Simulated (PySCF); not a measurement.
CH4BeOS, singlet, at a GFN2-xTB geometry (such geometries of metal compounds can be far from the true shape); PySCF with PBE0/def2-SVP.

Starting point, a job that works:

PySCF was given this input:
```python
from pyscf import gto, scf, dft

mol = gto.Mole()
mol.atom = '''
    Be   -0.68539902    0.52469684    0.72285633
    O    -1.72087644    1.31786263    1.13457334
    H    -2.43122540    1.85943895    1.43512233
    S     0.77570092   -0.60211577    0.16503451
    C     0.72326911   -0.54048604   -1.66634484
    H    -0.22858899   -0.91534920   -2.02677321
    H     1.52807703   -1.18371755   -2.00861892
    H     0.88951540    0.47470796   -2.01022549
'''
mol.basis = 'def2-svp'
mol.verbose = 3
mol.build()

mf = dft.RKS(mol)
mf.xc = 'pbe0'
mf.kernel()
```

It converges to -528.24134 Eh.

Edit:
```diff
 mf = dft.RKS(mol)
-mf.xc = 'pbe0'
+mf.xc = '25*HF + 0.75*PBE, PBE'
 mf.kernel()
```

**Question.** What happens when this is run?

**Answer.** Exact exchange was typed in per cent. The run doesn't converge: `SCF not converged.`.

Edit:
```diff
 mf = dft.RKS(mol)
-mf.xc = 'pbe0'
+mf.xc = '0.25*HF + PBE, PBE'
 mf.kernel()
```

**Question.** What does the program do after this edit?

**Answer.** The exchange weights add up to more than one. The run ends without an error, but with the wrong result: -538.91235 Eh against -528.24134 Eh for the correct input (-10.67 Eh). Signs: functional in use 0.25*HF + PBE, PBE in place of pbe0.
